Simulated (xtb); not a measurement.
xtb input (GFN1-xTB):

```bash
xtb mol.xyz --gfn 1 --opt tight --chrg 0 --uhf 0
```
mol.xyz:
```
2

Pb    -0.00000000    -0.00000000    -0.37640212
S      0.00000000     0.00000000     1.92906087
```

End of the output:

```
         :::::::::::::::::::::::::::::::::::::::::::::::::::::
         ::                     SUMMARY                     ::
         :::::::::::::::::::::::::::::::::::::::::::::::::::::
         :: total energy              -5.319208416671 Eh    ::
         :: gradient norm              0.000004108447 Eh/a0 ::
         :: HOMO-LUMO gap              3.086272510692 eV    ::
         ::.................................................::
         :: SCC energy                -5.330146733558 Eh    ::
         :: -> electrostatic           0.037546675571 Eh    ::
         :: repulsion energy           0.011402219447 Eh    ::
         :: dispersion energy         -0.000463902559 Eh    ::
         :: halogen bond corr.         0.000000000000 Eh    ::
         :: add. restraining           0.000000000000 Eh    ::
         :: total charge              -0.000000000000 e     ::
         :::::::::::::::::::::::::::::::::::::::::::::::::::::

           -------------------------------------------------
          |                Property Printout                |
           -------------------------------------------------

    * Orbital Energies and Occupations

         #    Occupation            Energy/Eh            Energy/eV
      -------------------------------------------------------------
         1        2.0000           -0.7468487             -20.3228
         2        2.0000           -0.6417913             -17.4640
         3        2.0000           -0.3459539              -9.4139
         4        2.0000           -0.3410174              -9.2796
         5        2.0000           -0.3410174              -9.2796 (HOMO)
         6                         -0.2275989              -6.1933 (LUMO)
         7                         -0.2275989              -6.1933
         8                         -0.0116152              -0.3161
         9                          0.0793789               2.1600
        10                          0.0793789               2.1600
        11                          0.0889444               2.4203
        12                          0.0889444               2.4203
        13                          0.1577560               4.2928
      -------------------------------------------------------------
                  HL-Gap            0.1134184 Eh            3.0863 eV
             Fermi-level           -0.2843081 Eh           -7.7364 eV

  Mulliken/CM5 charges         n(s)   n(p)   n(d)
     1Pb    0.43708  0.47963   1.960  1.603  0.000
     2S    -0.43708 -0.47963   1.949  4.494 -0.005

Wiberg/Mayer (AO) data.
largest (>0.10) Wiberg bond orders for each atom

 ---------------------------------------------------------------------------
     #   Z sym  total        # sym  WBO       # sym  WBO       # sym  WBO
 ---------------------------------------------------------------------------
     1  82 Pb   2.275 --     2 S    2.275
     2  16 S    2.275 --     1 Pb   2.275
 ---------------------------------------------------------------------------

Topologies differ in total number of bonds
Writing topology from bond orders to xtbtopo.mol

 dipole moment from electron density (au)
     X       Y       Z
  -0.0000   0.0000  -2.2892  total (Debye):    5.819

           -------------------------------------------------
          |                Geometry Summary                 |
           -------------------------------------------------

      molecular mass/u    :      239.2816955
   center of mass at/Å    :        0.0000000       0.0000000      -0.0772501
  moments of inertia/u·Å² :        0.0000000E+00   0.1510359E+03   0.1510359E+03
rotational constants/cm⁻¹ :             Infinity   0.1116134E+00   0.1116134E+00

 * 1 selected distances

     #   Z          #   Z                                           value/Å
     0   0          0   0                                         0.0000000 (max)

 * 0 distinct bonds (by element types)

   Z      Z             #   av. dist./Å        max./Å        min./Å

optimized geometry written to: xtbopt.xyz

           -------------------------------------------------
          | TOTAL ENERGY               -5.319208416671 Eh   |
          | GRADIENT NORM               0.000004108447 Eh/α |
          | HOMO-LUMO GAP               3.086272510692 eV   |
Note: The following floating-point exceptions are signalling: IEEE_DIVIDE_BY_ZERO IEEE_DENORMAL
normal termination of xtb
           -------------------------------------------------

------------------------------------------------------------------------
------------------------------------------------------------------------
 total:
 SCF:
 ANC optimizer:
```
